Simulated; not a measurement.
The numbers below are computed, except where a source is named.
Fractional charge and spin in the 6s shell of radium: the spin-up occupation runs from 0 to 1 and the spin-down occupation from 0 to 1; the fullest corner is Ra2+, [Xe] 4f14 5d10 6p6 6s(up 1, down 1). Level of theory: scalar-relativistic Kohn-Sham, r2SCAN, spin-polarised, spherical densities, finite nucleus; meta-GGA in the generalised Kohn-Sham scheme; Fermi nuclear charge, rms radius of each element as measured or else 0.836 A^(1/3) + 0.57 fm (a radial shooting solver on a logarithmic mesh with Libxc functionals). Energy (eV) above the fullest corner. The planes named below are the two flat planes that join the four corners, with an edge along up + down = one added electron.

| down \ up | 0 | 0.25 | 0.5 | 0.75 | 1 |
|---|---|---|---|---|---|
| 0 | 120.188 | 102.432 | 85.413 | 69.129 | 53.580 |
| 0.25 | 102.432 | 85.516 | 69.328 | 53.868 | 39.133 |
| 0.5 | 85.413 | 69.328 | 53.965 | 39.320 | 25.390 |
| 0.75 | 69.129 | 53.868 | 39.320 | 25.480 | 12.347 |
| 1 | 53.580 | 39.133 | 25.390 | 12.347 | 0.000 |

Corners above the fullest one (they belong to Ra3+ and the next ion): (up 1, down 0) 53.580 eV, (up 0, down 1) 53.580 eV, (up 0, down 0) 120.19 eV. With half an added electron in each spin the energy lies 0.385 eV from the planes, and with half an added electron in spin up alone -1.471 eV. The planes are only a guide here: the flat-plane condition holds for ground states with one frontier orbital, while this shell lies below other occupied shells, so the corners above the fullest one are inner-hole states and not the ground states of those ions.

Cost: 15 timed runs behind this took 0.32 to 5.3 s of wall time each (median 0.34 s), on one thread (processor not recorded).
